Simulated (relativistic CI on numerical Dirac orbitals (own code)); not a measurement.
# Forbidden transitions in Rn57+

Calculated at this level of theory: Dirac-Coulomb-Breit CI, separate exchange-only KLI orbitals for each configuration, model QED, unscaled Slater integrals (own radial code, finite nucleus).

CI space (outside the closed core [Ar]): 3d10 4s, 3d10 4p, 3d10 4d, 3d10 4f, 3d10 5s, 3d10 5p, 3d10 5d, 3d10 5f, 3d10 5g, 3d10 6s, 3d9 4s2, 3d10 6p, 3d10 6d, 3d10 6f, 3d9 4s 4p, 3d10 7s, 3d9 4s 4d, 3d10 8s, 3d9 4s 4f, 3d9 4s 5s, 3d9 4s 5p, 3d9 4s 5d, 3d9 4s 5f. Double excitations out of closed p, d and f shells are left out; levels of such configurations are missing from the list, as are those of other unlisted configurations, and high levels can miss mixing partners.

```
λ vac (nm)                Lower                     Upper  Type   A (s⁻¹)  log gf
   0.41141   3d10 4s 2S_1/2 [1]     3d9 4s 4d 2D_3/2 [82]    E2  2.38e+10   -3.62
   0.41280   3d10 4s 2S_1/2 [1]     3d9 4s 4d 4D_5/2 [78]    E2  2.00e+10   -3.51
   0.41819   3d10 4s 2S_1/2 [1]     3d9 4s 4d 4F_5/2 [75]    E2  5.35e+10   -3.08
   0.43080   3d10 4s 2S_1/2 [1]     3d9 4s 4d 2D_5/2 [66]    E2  2.36e+10   -3.40
   0.43092   3d10 4s 2S_1/2 [1]     3d9 4s 4d 2P_3/2 [65]    E2  6.39e+10   -3.15
   0.43207   3d10 4s 2S_1/2 [1]     3d9 4s 4d 2D_5/2 [63]    E2  5.83e+10   -3.01
   0.51212  3d10 4f 2F°_7/2 [7]   3d9 4s 4f 2G°_7/2 [121]    E2  8.39e+09   -3.58
   0.51237  3d10 4f 2F°_5/2 [6]   3d9 4s 4f 4G°_7/2 [113]    E2  1.17e+10   -3.43
   0.51246  3d10 4f 2F°_7/2 [7]   3d9 4s 4f 2F°_5/2 [120]    E2  1.03e+10   -3.61
   0.51252   3d10 4s 2S_1/2 [1]       3d9 4s2 2D_3/2 [27]    E2  1.82e+10   -3.54
   0.51302  3d10 4f 2F°_7/2 [7]   3d9 4s 4f 2G°_9/2 [119]    E2  1.48e+10   -3.24
   0.51426  3d10 4p 2P°_1/2 [2]    3d9 4s 4p 2F°_5/2 [31]    E2  1.42e+10   -3.47
   0.51427  3d10 4f 2F°_5/2 [6]   3d9 4s 4f 4H°_9/2 [109]    E2  1.32e+10   -3.28
   0.51436  3d10 4f 2F°_7/2 [7]  3d9 4s 4f 2H°_11/2 [115]    E2  1.39e+10   -3.18
   0.51456   3d10 4d 2D_5/2 [5]     3d9 4s 4d 2G_9/2 [77]    E2  1.42e+10   -3.25
   0.51535  3d10 4p 2P°_3/2 [3]    3d9 4s 4p 4D°_5/2 [46]    E2  6.90e+09   -3.78
   0.51583  3d10 4p 2P°_3/2 [3]    3d9 4s 4p 2F°_7/2 [45]    E2  1.41e+10   -3.35
   0.54263  3d10 4f 2F°_7/2 [7]   3d9 4s 4f 2G°_9/2 [105]    E2  1.26e+10   -3.25
   0.54282  3d10 4f 2F°_7/2 [7]   3d9 4s 4f 2F°_5/2 [104]    E2  9.09e+09   -3.62
   0.54320   3d10 4s 2S_1/2 [1]       3d9 4s2 2D_5/2 [18]    E2  1.61e+10   -3.37
   0.54360  3d10 4f 2F°_5/2 [6]    3d9 4s 4f 2G°_7/2 [95]    E2  1.71e+10   -3.22
   0.54372  3d10 4f 2F°_7/2 [7]   3d9 4s 4f 2F°_7/2 [102]    E2  1.51e+10   -3.27
   0.54380  3d10 4f 2F°_5/2 [6]    3d9 4s 4f 2F°_5/2 [94]    E2  1.59e+10   -3.37
   0.54476  3d10 4f 2F°_7/2 [7]   3d9 4s 4f 2H°_11/2 [99]    E2  1.63e+10   -3.06
   0.54479  3d10 4p 2P°_1/2 [2]    3d9 4s 4p 2P°_3/2 [25]    E2  1.84e+10   -3.48
   0.54507  3d10 4p 2P°_1/2 [2]    3d9 4s 4p 2F°_5/2 [24]    E2  1.33e+10   -3.45
   0.54533  3d10 4f 2F°_7/2 [7]    3d9 4s 4f 2D°_5/2 [97]    E2  8.47e+09   -3.64
   0.54554  3d10 4f 2F°_5/2 [6]    3d9 4s 4f 2H°_9/2 [88]    E2  1.44e+10   -3.19
   0.54626  3d10 4p 2P°_3/2 [3]    3d9 4s 4p 4D°_7/2 [37]    E2  7.74e+09   -3.56
   0.54649  3d10 4p 2P°_3/2 [3]    3d9 4s 4p 2D°_5/2 [35]    E2  1.02e+10   -3.56
```

Terms are leading LS components. Brackets give the number of a level in order of energy, since labels repeat. The list gives strong lines, with weight on those to low levels, among the lowest 123 of 227 levels, so that lines to higher ones, which can be the strongest, are missing. Levels whose partners in the same complex of configurations lie outside the list can be far off, and so can their lines. Rates are taken at the computed energies, electric ones in the length gauge.

At this charge energies of transitions that change n are usually good to better than 1 %, and those within a shell (Δn = 0) to a few per cent.

LS names give the leading component of a level, which can be under half, so a name can repeat, a term be missing and a line seem to break the LS rules.

Time and hardware: the run behind this needed 1.4 s of wall time on one thread of Arm Neoverse V1. The host was shared with other jobs, which can slow a run.
